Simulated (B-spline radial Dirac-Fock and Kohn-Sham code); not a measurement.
# Auger decay of the 4d5/2 hole in Ac²⁺

System: actinium as Ac²⁺, [Rn] 7s1.

The computed values come from a B-spline atomic structure program: independent-particle radiative and Coulomb Auger rates from relativistic LDA hole-state orbitals, with Dirac-Fock energies. Kinetic energies are configuration averages from the vacuum level; the two-hole energies are estimated from single-hole states.

```
transition  kinetic energy (eV)  width (meV)  share (%)
   N5-N6O1                 1.59         81.7        1.3
   N5-N7O1                10.20          763       12.0
   N5-N7O2                71.43          802       12.6
   N5-N6O3                107.1          104        1.6
   N5-N7O3                115.8          761       11.9
   N5-N6O5                207.3          686       10.8
   N5-N7O4                209.2          703       11.0
   N5-N7O5                216.1         1290       20.2
   N5-O1O5                247.1         91.4        1.4
   N5-N7P1                    –          146        2.3
   N5-N7P2                280.1          127        2.0
   N5-N7P3                288.5          119        1.9
   N5-O2O5                307.3         72.9        1.1
   N5-O3O5                351.6         98.3        1.5
   N5-O4O5                442.5         93.7        1.5
   N5-O5O5                449.1          105        1.6
```

A dash stands for an energy that rests on an unreliable hole state.

Coster-Kronig rates are the weakest part of this model and often come out 1.5 to 2.5 times too large. The listed channels hold 95 % of the non-radiative rate. Summed by principal shells, of 6.37 eV in all: NNO 83.0 %, NOO 9.1 %, NNP 6.7 %, NOP 0.9 %, NNQ 0.3 %.
